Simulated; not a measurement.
Cm XII, configuration [Hg] 6p5 (not the ground configuration). Calculated with a radial shooting solver on a logarithmic mesh with Libxc functionals: Dirac Kohn-Sham, PBEsol, spin-unpolarised, spherical densities, finite nucleus; open shells fill j = l - 1/2 first; Fermi nuclear charge, rms radius 5.8153 fm.

Normalised radial functions P(r) = r R(r) (large component), r in bohr:

```
   r/bohr * 5p1/2, o 5p3/2, + 6s1/2 (the largest magnitude, 1.46, reaches the edge; | marks zero, & curves that meet)
 0.001637                             o*+
 0.002183                             o* +
 0.002911                             o *+
 0.003852                             |o*+
 0.005138                             |o &
 0.006853                             | o+*
  0.00914                             | +o *
  0.01219                             |+  o  *
  0.01613                            +|     o *
  0.02151                          +  |      o*
  0.02869                         +   |       &
  0.03827                         +   |    * o
  0.05063                           +*|  o
  0.06753                     *    o  | +
  0.09007                 * o         |     +
   0.1201                   o *       |    +
   0.1602                           o+|    *
    0.212                     +       |          o   *
   0.2828                       +     |            * o
   0.3771                       *     |  o  +
    0.503    *      o                 |            +
   0.6656  &                          |  +
   0.8877         o   * +             |
    1.184        +            o  *    |
    1.579               +           o*|
    2.106                        +    &
    2.787                            +&
    3.717                             &
```

5p1/2: eigenvalue -491.28 eV, 3 radial nodes at r = 0.0488, 0.146, 0.348 bohr, <r> = 0.628 bohr, 90 % of the charge inside 0.890 bohr. 5p3/2: eigenvalue -415.46 eV, 3 radial nodes at r = 0.0593, 0.167, 0.391 bohr, <r> = 0.702 bohr, 90 % of the charge inside 0.993 bohr. 6s1/2: eigenvalue -216.82 eV, 5 radial nodes at r = 0.0142, 0.0592, 0.152, 0.333, 0.705 bohr, <r> = 1.20 bohr, 90 % of the charge inside 1.66 bohr.

Time and hardware: the calculation behind this took 0.14 s on one thread (processor not recorded).
